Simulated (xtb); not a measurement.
Intended: H3GeO3, charge +1, singlet, at a GFN2-xTB geometry (a state made from the parent by changing its charge), GFN2-xTB (xtb).

The xtb input:
```
$ xtb mol.xyz --gfn 2 --chrg 1 --uhf 0 --json

# file mol.xyz
7

O    -1.20878838   -0.88143849   -0.65246148
Ge    0.01053814    0.00178949    0.00477151
O    -0.21190247    1.64146400    0.16488531
O     1.31640198   -0.91478443    0.41904547
H    -2.04757636   -0.49179411   -0.94951731
H     0.39377429    2.30248223
H     2.15089263   -0.62988023    0.81915669
```

Output, abridged:

```
########################################################################
[ERROR] Program stopped due to fatal error
-2- reading geometry input 'mol.xyz' failed
-1- Error: Could not parse coordinates from xyz file
 --> mol.xyz:8:31
  |
8 | H     0.39377429    2.30248223
  |                               ^ expected real value
  |
########################################################################
```

**Question.** Find the mistake and give the fix.

**Answer.** The z coordinate of atom 6 was lost. The program stops before any SCF cycle: `-1- Error: Could not parse coordinates from xyz file`. Mend: give three coordinates.
```diff
-H     0.39377429    2.30248223
+H      0.39377429     2.30248223     0.52591790
```
The mended run converges to -15.24582 Eh.
